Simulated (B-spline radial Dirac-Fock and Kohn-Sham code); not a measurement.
Model: configuration-average Dirac-Fock orbitals. Program: a radial finite-basis atomic code.

Question: This computed X-ray form factor belongs to an atom or ion in its tabulated ground configuration. Which?

| sin θ/λ (Å⁻¹) | f₀ |
| --- | --- |
| 0.05 | 36.978 |
| 0.1 | 36.913 |
| 0.2 | 36.655 |
| 0.25 | 36.463 |
| 0.8 | 32.104 |
| 0.9 | 31.005 |
| 1 | 29.862 |
| 1.6 | 23.054 |
| 5 | 6.941 |

Answer: Bk⁶⁰⁺, with 37 electrons in [Kr] 4d1. f₀ tends to the number of electrons as s goes to zero, which the first rows give only roughly, and the rate of fall reflects the nuclear charge, 97.
